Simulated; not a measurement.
Rg, configuration [Hg] 5f14 6p5.75 6d10 7s1.25 (fractional occupations, a model configuration).

Calculated with a radial shooting solver on a logarithmic mesh with Libxc functionals: Dirac Kohn-Sham, B86b exchange with PBE correlation, spin-unpolarised, spherical densities, finite nucleus; open shells are shared between the two j in proportion to 2j + 1; Fermi nuclear charge, rms radius 6.05 fm (estimated from 0.836 A^(1/3) + 0.57 fm).

Energy parts (eV):
total: -1257151.81
kinetic: 1775877.86
electron-nucleus: -3464393.64
Hartree: 450218.71
exchange-correlation: -18854.74

Orbitals (lengths in bohr, moments of r in powers of bohr):
1s1/2: occ. 2; eigenvalue (eV) -186726.3; <r^2> 0.0001456; <1/r> 181.6
2s1/2: occ. 2; eigenvalue (eV) -37758.48; <r^2> 0.002070; <1/r> 48.51
2p1/2: occ. 2; eigenvalue (eV) -36797.78; <r^2> 0.001336; <1/r> 49.16
2p3/2: occ. 4; eigenvalue (eV) -26497.34; <r^2> 0.002484; <1/r> 28.44
3s1/2: occ. 2; eigenvalue (eV) -10081.39; <r^2> 0.01367; <1/r> 17.03
3p1/2: occ. 2; eigenvalue (eV) -9605.686; <r^2> 0.01193; <1/r> 17.09
3p3/2: occ. 4; eigenvalue (eV) -7121.651; <r^2> 0.01790; <1/r> 11.58
3d3/2: occ. 4; eigenvalue (eV) -6368.715; <r^2> 0.01311; <1/r> 11.48
3d5/2: occ. 6; eigenvalue (eV) -5939.221; <r^2> 0.01463; <1/r> 10.64
4s1/2: occ. 2; eigenvalue (eV) -2856.888; <r^2> 0.06153; <1/r> 7.246
4p1/2: occ. 2; eigenvalue (eV) -2623.546; <r^2> 0.05968; <1/r> 7.176
4p3/2: occ. 4; eigenvalue (eV) -1918.958; <r^2> 0.08382; <1/r> 5.303
4d3/2: occ. 4; eigenvalue (eV) -1554.009; <r^2> 0.07970; <1/r> 5.135
4d5/2: occ. 6; eigenvalue (eV) -1439.051; <r^2> 0.08660; <1/r> 4.837
4f5/2: occ. 6; eigenvalue (eV) -959.8494; <r^2> 0.07446; <1/r> 4.622
4f7/2: occ. 8; eigenvalue (eV) -926.1763; <r^2> 0.07749; <1/r> 4.511
5s1/2: occ. 2; eigenvalue (eV) -728.0965; <r^2> 0.2392; <1/r> 3.340
5p1/2: occ. 2; eigenvalue (eV) -624.2497; <r^2> 0.2484; <1/r> 3.240
5p3/2: occ. 4; eigenvalue (eV) -424.5356; <r^2> 0.3460; <1/r> 2.514
5d3/2: occ. 4; eigenvalue (eV) -272.7827; <r^2> 0.3928; <1/r> 2.309
5d5/2: occ. 6; eigenvalue (eV) -244.3396; <r^2> 0.4278; <1/r> 2.186
5f5/2: occ. 6; eigenvalue (eV) -66.5729; <r^2> 0.6088; <1/r> 1.802
5f7/2: occ. 8; eigenvalue (eV) -60.7425; <r^2> 0.6395; <1/r> 1.755
6s1/2: occ. 2; eigenvalue (eV) -125.6606; <r^2> 1.014; <1/r> 1.471
6p1/2: occ. 1.91667; eigenvalue (eV) -88.9463; <r^2> 1.169; <1/r> 1.358
6p3/2: occ. 3.83333; eigenvalue (eV) -48.8589; <r^2> 1.792; <1/r> 1.039
6d3/2: occ. 4; eigenvalue (eV) -8.6197; <r^2> 3.572; <1/r> 0.7498
6d5/2: occ. 6; eigenvalue (eV) -5.8327; <r^2> 4.382; <1/r> 0.6818
7s1/2: occ. 1.25; eigenvalue (eV) -8.5817; <r^2> 7.453; <1/r> 0.5018

The highest occupied level is 6d5/2 at -5.833 eV. Summed over all electrons, <r^2> = 79.06 bohr^2, which gives a Langevin (diamagnetic) susceptibility term of -62.6 x 10^-6 cm^3/mol. The density falls to 0.001 e/bohr^3 at r = 4.37 bohr.

Cost: the run behind this took 0.22 s (wall time) on one thread (processor not recorded).
